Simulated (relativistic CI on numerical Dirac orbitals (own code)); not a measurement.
# Line list: Electric-dipole lines, Ac⁶²⁺

Method of calculation: Dirac-Coulomb-Breit CI, separate exchange-only KLI orbitals for each configuration, model QED, unscaled Slater integrals (own radial code, finite nucleus).

Configurations in the expansion (outside the closed core [Ne]): 3s2 3p6 3d9, 3s2 3p5 3d10, 3s 3p6 3d10, 3s2 3p6 3d8 4s, 3s2 3p6 3d8 4p, 3s2 3p4 3d10 4s, 3s2 3p6 3d8 4d, 3s2 3p5 3d9 4s, 3s2 3p4 3d10 4p, 3s2 3p6 3d8 4f, 3s2 3p4 3d10 4d, 3s2 3p5 3d9 4p, 3s 3p5 3d10 4s, 3s2 3p6 3d7 4s2, 3s 3p5 3d10 4p, 3s2 3p5 3d9 4d, 3s2 3p6 3d7 4s 4p, 3s 3p6 3d9 4s, 3s 3p5 3d10 4d, 3s2 3p5 3d9 4f, 3s2 3p6 3d8 5s, 3s2 3p6 3d7 4p2, 3s2 3p6 3d7 4s 4d, 3p6 3d10 4s, 3s2 3p6 3d8 5p, 3s2 3p5 3d8 4s2, 3s 3p6 3d9 4p, 3s2 3p6 3d7 4p 4d, 3s2 3p6 3d8 5d, 3p6 3d10 4p, 3s2 3p6 3d8 5f, 3s2 3p5 3d8 4s 4p, 3s2 3p6 3d8 5g, 3s2 3p6 3d7 4d2, 3s 3p6 3d9 4d, 3p6 3d10 4d. Levels of other configurations are missing.

```
λ vac (Å)                        Lower                         Upper   A (s⁻¹)        gf  Branching (%)
   3.1923       3s2 3p6 3d9 2D_5/2 [1]  3s2 3p5 3d9 4d 2F°_7/2 [304]  1.27e+14  1.55e+00           96.0
   3.2003       3s2 3p6 3d9 2D_3/2 [2]  3s2 3p5 3d9 4d 2F°_5/2 [338]  1.98e+14  1.82e+00           97.9
   3.2227       3s2 3p6 3d9 2D_5/2 [1]  3s2 3p5 3d9 4d 2D°_5/2 [288]  1.42e+14  1.33e+00           98.5
   3.4207       3s2 3p6 3d9 2D_3/2 [2]  3s2 3p6 3d8 4f 2F°_5/2 [267]  5.47e+14  5.76e+00           99.9
   3.4278       3s2 3p6 3d9 2D_5/2 [1]  3s2 3p6 3d8 4f 2D°_5/2 [236]  7.41e+14  7.83e+00           99.6
   3.4287       3s2 3p6 3d9 2D_5/2 [1]  3s2 3p6 3d8 4f 2F°_7/2 [233]  8.81e+14  1.24e+01           99.9
   3.4335       3s2 3p6 3d9 2D_5/2 [1]  3s2 3p6 3d8 4f 2P°_3/2 [226]  7.44e+14  5.26e+00           98.5
   3.4361       3s2 3p6 3d9 2D_3/2 [2]  3s2 3p6 3d8 4f 2D°_3/2 [257]  6.90e+14  4.89e+00           99.9
   3.4380       3s2 3p6 3d9 2D_3/2 [2]  3s2 3p6 3d8 4f 2F°_5/2 [256]  3.83e+14  4.07e+00           99.8
   3.5654       3s2 3p6 3d9 2D_3/2 [2]  3s2 3p6 3d8 4f 2P°_1/2 [243]  7.95e+14  3.03e+00          100.0
   3.5661       3s2 3p6 3d9 2D_5/2 [1]  3s2 3p6 3d8 4f 2F°_7/2 [171]  1.74e+14  2.65e+00           99.8
   3.5673       3s2 3p6 3d9 2D_3/2 [2]  3s2 3p6 3d8 4f 2D°_3/2 [242]  6.14e+14  4.69e+00           94.0
   3.5714       3s2 3p6 3d9 2D_3/2 [2]  3s2 3p6 3d8 4f 2F°_5/2 [241]  5.24e+14  6.01e+00           96.7
   3.5776     3s2 3p5 3d10 2P°_3/2 [3]   3s2 3p5 3d9 4f 2D_5/2 [386]  4.34e+14  4.99e+00           99.0
   3.5781       3s2 3p6 3d9 2D_5/2 [1]  3s2 3p6 3d8 4f 2F°_7/2 [170]  3.51e+14  5.39e+00           99.9
   3.5783       3s2 3p6 3d9 2D_5/2 [1]  3s2 3p6 3d8 4f 2D°_5/2 [169]  4.22e+14  4.86e+00           99.9
   3.5827     3s2 3p5 3d10 2P°_3/2 [3]   3s2 3p5 3d9 4f 2D_3/2 [385]  4.48e+14  3.45e+00           99.1
   3.5952       3s2 3p6 3d9 2D_5/2 [1]  3s2 3p6 3d8 4f 2P°_3/2 [166]  2.46e+14  1.91e+00           99.9
   26.314  3s2 3p6 3d8 4p 2G°_9/2 [12]   3s2 3p6 3d8 4d 2H_11/2 [64]  3.02e+12  3.76e+00           98.6
   29.946    3s2 3p6 3d8 4s 4F_9/2 [6]  3s2 3p6 3d8 4p 4G°_11/2 [35]  2.21e+12  3.56e+00          100.0
```

Terms are leading LS components. Brackets give the number of a level in order of energy, since labels repeat. The list gives strong lines, with weight on those to low levels, without lines whose two gauges differ by over a factor of 2.5, among the lowest 400 of 3960 levels, so that lines to higher ones, which can be the strongest, are missing. Levels whose partners in the same complex of configurations lie outside the list can be far off, and so can their lines. Rates are taken at the computed energies, electric ones in the length gauge.

At this charge energies of transitions that change n are usually good to better than 1 %, and those within a shell (Δn = 0) to a few per cent.

LS names give the leading component of a level, which can be under half, so a name can repeat, a term be missing and a line seem to break the LS rules.

The run behind this took 5.2 s on one thread (processor not recorded).
